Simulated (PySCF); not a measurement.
H₄P (SMILES [PH4+]), charge +1, singlet, at a GFN2-xTB geometry; DF-MP2/aug-cc-pVDZ in PySCF.

A correct input:

Input for PySCF:
```python
from pyscf import gto, scf, mp

mol = gto.Mole()
mol.atom = '''
    P    -0.000000   -0.000000   -0.000000
    H    -0.009873    1.282593   -0.495151
    H     1.126861   -0.652796   -0.440861
    H    -1.118261   -0.669096   -0.438315
    H     0.001273    0.039299    1.374326
'''
mol.basis = 'aug-cc-pvdz'
mol.charge = 1
mol.spin = 0
mol.verbose = 4
mol.build()

mf = scf.RHF(mol)
mf = mf.density_fit(auxbasis='def2-universal-jkfit')
mf.kernel()

pt = mp.MP2(mf, frozen=5)
pt.kernel()
print('E(MP2) = %.10f' % pt.e_tot)
```

It converges to -342.91760 Eh.

Edit:
```diff
-pt = mp.MP2(mf, frozen=5)
+pt = mp.MP2(mf)
 pt.kernel()
+pt.frozen = 5
 print('E(MP2) = %.10f' % pt.e_tot)
```

Problem. What does the program do after this edit?

Solution. frozen was set behind kernel(). The run ends without an error, but with the wrong result: -342.92765 Eh against -342.91760 Eh for the correct input (-6.31 kcal/mol). Signs: MP2 correlation energy -0.1412 Eh in place of -0.1312 Eh.

Edit:
```diff
-pt = mp.MP2(mf, frozen=5)
+pt = mp.MP2(mf)
 pt.kernel()
```

Problem. What does the program do after this edit?

Solution. frozen was left out, so core electrons are correlated in a valence basis. The run ends without an error, but with the wrong result: -342.92765 Eh against -342.91760 Eh for the correct input (-6.31 kcal/mol). Signs: MP2 correlation energy -0.1412 Eh in place of -0.1312 Eh.

Edit:
```diff
 pt.kernel()
-print('E(MP2) = %.10f' % pt.e_tot)
+print('E(MP2) = %.10f' % pt.e_corr)
```

Problem. What does the program do after this edit?

Solution. pt.e_corr was printed as the total energy. The run ends without an error and prints the correlation energy, -0.13120 Eh, under the name of the total, which is -342.91760 Eh.

Edit:
```diff
-pt = mp.MP2(mf, frozen=5)
+pt = mp.MP2(mf, frozen=[1, 2, 3, 4, 5])
 pt.kernel()
```

Problem. Predict the outcome of the edited job.

Solution. The frozen orbitals were listed from 1, but PySCF counts from 0. The run ends without an error, but with the wrong result: -342.87400 Eh against -342.91760 Eh for the correct input (27.36 kcal/mol). Signs: MP2 correlation energy -0.0876 Eh in place of -0.1312 Eh.
